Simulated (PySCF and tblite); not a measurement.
Values are calculated unless marked as measured or tabulated.
3 regioisomers of C₅H₇BrO:

```tsv
isomer	SMILES
A	[Br:1][C@@H:2]1[C@@H:3]2[CH2:4][CH2:5][O:6][C@H:7]12
B	[Br:1][C@@:2]12[CH2:3][CH2:4][O:5][C@@H:6]1[CH2:7]2
C	[Br:1][C@@H:2]1[CH2:3][O:4][C@@H:5]2[CH2:6][C@H:7]12
```

Each isomer is a Boltzmann average at 298.15 K over at most 5 conformers: GFN2-xTB geometries, energies PBE0/pcSseg-1 (D3(BJ) added where defined), GFN2-xTB thermal terms. Programs: PySCF with density fitting and tblite.

(1) Rank the isomers by free energy at 298.15 K.

GFN2-xTB leaves a saturated small ring flat here that puckers in reality.

Answers

(1) 
```csv
isomer,ΔG (kcal/mol),"ΔE, lowest conformer",conformers,largest weight %,rms dipole (D)
C,0.0,0.0,1,100,1.41
B,1.2,1.3,1,100,1.59
A,2.6,2.6,1,100,2.42
```

ΔG is for one enantiomer.

Time and hardware: the calculation behind this (14 atoms in its input) took 2.4 min (wall time) on one thread of AMD EPYC 7B13, with a peak memory of 1 GiB. The host was shared with other jobs.
